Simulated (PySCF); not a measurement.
Isomers of C4H12O2Si3.

All values: PBE0/pcSseg-1 (PySCF) at GFN2-xTB geometries, gas phase, one conformer each.

(1) Rank by HOMO–LUMO gap, lowest first.
A. `[O:1]=[C:2]([OH:3])[C@@H:4]([SiH3:5])[Si@@H:6]1[CH2:7][C@H:8]1[SiH3:9]` with O1–C2–O3–H 0°, O1–C2–C4–Si5 147°, C2–C4–Si6–C7 -88°
B. `[CH3:1]/[C:2](=[CH:3]\[C:4](=[O:5])[OH:6])[SiH:7]([SiH3:8])[SiH3:9]` with C2–C3–C4–O5 -3°, C3–C4–O6–H 180°, C1–C2–Si7–Si8 57°
C. `[CH:1]#[C:2][CH2:3][SiH2:4][O:5][Si@@H:6]([CH3:7])[O:8][SiH3:9]` with C2–C3–Si4–O5 55°, C3–Si4–O5–Si6 -43°, Si4–O5–Si6–C7 -50°, O5–Si6–O8–Si9 -62°
D. `[CH3:1][C:2]#[C:3][Si@H:4]([O:5][SiH3:6])[O:7][SiH2:8][CH3:9]` with C3–Si4–O5–Si6 -93°, C3–Si4–O7–Si8 77°, Si4–O7–Si8–C9 45°
E. `[CH3:1]/[C:2](=[CH:3]/[CH:4]=[O:5])[SiH2:6][O:7][SiH2:8][SiH3:9]` with C2–C3–C4–O5 0°, C1–C2–Si6–O7 1°
F. `[O:1]=[C:2]([OH:3])[C@@H:4]([SiH3:5])[Si@H:6]1[CH2:7][C@@H:8]1[SiH3:9]` with O1–C2–O3–H 1°, O1–C2–C4–Si5 -20°, C2–C4–Si6–C7 -134°

(2) Rank by HOMO energy, highest first.
A. `[CH:1]#[C:2][Si@@:3]([SiH3:4])([O:5][CH3:6])[O:7][SiH2:8][CH3:9]` with C2–Si3–O5–C6 -66°, C2–Si3–O7–Si8 65°, Si3–O7–Si8–C9 55°
B. `[CH3:1]/[C:2](=[CH:3]/[CH:4]=[O:5])[SiH2:6][O:7][SiH2:8][SiH3:9]` with C2–C3–C4–O5 0°, C1–C2–Si6–O7 1°
C. `[CH3:1]/[C:2](=[CH:3]\[CH:4]=[O:5])[SiH2:6][O:7][SiH2:8][SiH3:9]` with C2–C3–C4–O5 2°, C1–C2–Si6–O7 -179°
D. `[O:1]=[C:2]([OH:3])[C@@H:4]([SiH3:5])[Si@@H:6]1[CH2:7][C@H:8]1[SiH3:9]` with O1–C2–O3–H 0°, O1–C2–C4–Si5 147°, C2–C4–Si6–C7 -88°
E. `[CH:1]#[C:2][CH2:3][SiH2:4][O:5][Si@@H:6]([CH3:7])[O:8][SiH3:9]` with C2–C3–Si4–O5 55°, C3–Si4–O5–Si6 -43°, Si4–O5–Si6–C7 -50°, O5–Si6–O8–Si9 -62°

(3) Rank by the lowest Hirshfeld charge on any atom, lowest value first.
A. `[CH3:1]/[C:2](=[CH:3]/[C:4](=[O:5])[OH:6])[SiH:7]([SiH3:8])[SiH3:9]` with C2–C3–C4–O5 1°, C3–C4–O6–H 180°, C1–C2–Si7–Si8 112°
B. `[CH:1]#[C:2][Si@@:3]([SiH3:4])([O:5][CH3:6])[O:7][SiH2:8][CH3:9]` with C2–Si3–O5–C6 -66°, C2–Si3–O7–Si8 65°, Si3–O7–Si8–C9 55°
C. `[CH3:1]/[C:2](=[CH:3]\[C:4](=[O:5])[OH:6])[SiH:7]([SiH3:8])[SiH3:9]` with C2–C3–C4–O5 -3°, C3–C4–O6–H 180°, C1–C2–Si7–Si8 57°
D. `[CH:1]#[C:2][SiH2:3][SiH2:4][Si@@H:5]([OH:6])[O:7][CH2:8][CH3:9]` with C2–Si3–Si4–Si5 106°, Si3–Si4–Si5–O6 33°, Si4–Si5–O6–H 157°, Si4–Si5–O7–C8 57°, Si5–O7–C8–C9 -146°
E. `[CH2:1]=[C:2]([O:3][CH:4]=[O:5])[SiH2:6][CH:7]([SiH3:8])[SiH3:9]` with C1–C2–O3–C4 -178°, C2–O3–C4–O5 1°, C1–C2–Si6–C7 -110°, C2–Si6–C7–Si8 156°
F. `[CH2:1]=[CH:2][SiH2:3][C:4]([SiH3:5])([SiH3:6])[C:7](=[O:8])[OH:9]` with C1–C2–Si3–C4 -154°, C2–Si3–C4–Si5 -68°, Si3–C4–C7–O8 7°, C4–C7–O9–H 180°

Results:

(1) E (5.42 eV), B (5.99 eV), A (6.67 eV), F (6.79 eV), D (7.91 eV), C (8.04 eV).

(2) D (-7.02 eV), C (-7.24 eV), E (-7.60 eV), B (-7.74 eV), A (-7.93 eV).

(3) D (-0.310 e), B (-0.295 e), E (-0.280 e), C (-0.262 e), F (-0.248 e), A (-0.201 e).

All values together:

```csv
SMILES,μ (D),HOMO (eV),LUMO (eV),lowest IAO charge (e),highest IAO charge (e),lowest Hirshfeld charge (e),highest Hirshfeld charge (e)
C/C(=C\C=O)[SiH2]O[SiH2][SiH3],2.41,-7.24,-2.06,-0.890 (O),+1.020 (Si),-0.299 (O),+0.405 (Si)
O=C(O)[C@@H]([SiH3])[Si@@H]1C[C@H]1[SiH3],1.54,-7.02,-0.36,-0.692 (C),+0.808 (Si),-0.278 (O),+0.334 (Si)
C/C(=C/C(=O)O)[SiH]([SiH3])[SiH3],2.52,-7.78,-1.93,-0.494 (O),+0.519 (C),-0.201 (O),+0.212 (C)
C#CC[SiH2]O[Si@@H](C)O[SiH3],1.17,-7.60,0.44,-0.885 (O),+1.338 (Si),-0.303 (O),+0.478 (Si)
C=C[SiH2]C([SiH3])([SiH3])C(=O)O,1.47,-7.89,-0.56,-0.807 (C),+0.769 (Si),-0.248 (O),+0.316 (Si)
C/C(=C/C=O)[SiH2]O[SiH2][SiH3],3.15,-7.74,-2.32,-0.915 (O),+0.990 (Si),-0.313 (O),+0.347 (Si)
C#C[Si@@]([SiH3])(OC)O[SiH2]C,1.29,-7.93,-0.53,-0.867 (O),+1.227 (Si),-0.295 (O),+0.418 (Si)
O=C(O)[C@@H]([SiH3])[Si@H]1C[C@@H]1[SiH3],1.67,-7.01,-0.21,-0.693 (C),+0.805 (Si),-0.260 (O),+0.330 (Si)
C=C(OC=O)[SiH2]C([SiH3])[SiH3],2.06,-7.75,-1.01,-0.923 (C),+0.744 (Si),-0.280 (C),+0.304 (Si)
C/C(=C\C(=O)O)[SiH]([SiH3])[SiH3],1.11,-7.70,-1.71,-0.486 (O),+0.514 (C),-0.262 (O),+0.218 (Si)
CC#C[Si@H](O[SiH3])O[SiH2]C,1.86,-7.76,0.14,-0.886 (O),+1.344 (Si),-0.302 (O),+0.482 (Si)
C#C[SiH2][SiH2][Si@@H](O)OCC,2.05,-7.55,-0.57,-0.798 (O),+1.118 (Si),-0.310 (O),+0.382 (Si)
```

Conformers: `[CH3:1]/[C:2](=[CH:3]\[CH:4]=[O:5])[SiH2:6][O:7][SiH2:8][SiH3:9]` with C2–C3–C4–O5 2°, C1–C2–Si6–O7 -179°; `[O:1]=[C:2]([OH:3])[C@@H:4]([SiH3:5])[Si@@H:6]1[CH2:7][C@H:8]1[SiH3:9]` with O1–C2–O3–H 0°, O1–C2–C4–Si5 147°, C2–C4–Si6–C7 -88°; `[CH3:1]/[C:2](=[CH:3]/[C:4](=[O:5])[OH:6])[SiH:7]([SiH3:8])[SiH3:9]` with C2–C3–C4–O5 1°, C3–C4–O6–H 180°, C1–C2–Si7–Si8 112°; `[CH:1]#[C:2][CH2:3][SiH2:4][O:5][Si@@H:6]([CH3:7])[O:8][SiH3:9]` with C2–C3–Si4–O5 55°, C3–Si4–O5–Si6 -43°, Si4–O5–Si6–C7 -50°, O5–Si6–O8–Si9 -62°; `[CH2:1]=[CH:2][SiH2:3][C:4]([SiH3:5])([SiH3:6])[C:7](=[O:8])[OH:9]` with C1–C2–Si3–C4 -154°, C2–Si3–C4–Si5 -68°, Si3–C4–C7–O8 7°, C4–C7–O9–H 180°; `[CH3:1]/[C:2](=[CH:3]/[CH:4]=[O:5])[SiH2:6][O:7][SiH2:8][SiH3:9]` with C2–C3–C4–O5 0°, C1–C2–Si6–O7 1°; `[CH:1]#[C:2][Si@@:3]([SiH3:4])([O:5][CH3:6])[O:7][SiH2:8][CH3:9]` with C2–Si3–O5–C6 -66°, C2–Si3–O7–Si8 65°, Si3–O7–Si8–C9 55°; `[O:1]=[C:2]([OH:3])[C@@H:4]([SiH3:5])[Si@H:6]1[CH2:7][C@@H:8]1[SiH3:9]` with O1–C2–O3–H 1°, O1–C2–C4–Si5 -20°, C2–C4–Si6–C7 -134°; `[CH2:1]=[C:2]([O:3][CH:4]=[O:5])[SiH2:6][CH:7]([SiH3:8])[SiH3:9]` with C1–C2–O3–C4 -178°, C2–O3–C4–O5 1°, C1–C2–Si6–C7 -110°, C2–Si6–C7–Si8 156°; `[CH3:1]/[C:2](=[CH:3]\[C:4](=[O:5])[OH:6])[SiH:7]([SiH3:8])[SiH3:9]` with C2–C3–C4–O5 -3°, C3–C4–O6–H 180°, C1–C2–Si7–Si8 57°; `[CH3:1][C:2]#[C:3][Si@H:4]([O:5][SiH3:6])[O:7][SiH2:8][CH3:9]` with C3–Si4–O5–Si6 -93°, C3–Si4–O7–Si8 77°, Si4–O7–Si8–C9 45°; `[CH:1]#[C:2][SiH2:3][SiH2:4][Si@@H:5]([OH:6])[O:7][CH2:8][CH3:9]` with C2–Si3–Si4–Si5 106°, Si3–Si4–Si5–O6 33°, Si4–Si5–O6–H 157°, Si4–Si5–O7–C8 57°, Si5–O7–C8–C9 -146°.

Timing: 12 timed runs behind this (PBE0/pcSseg-1 NMR shielding; inputs of 21 atoms) took 69 s to 2.1 min of wall time each (median 1.7 min), on one thread of Arm Neoverse N1 or Arm Neoverse V1. The hosts were shared, so the times are rough.
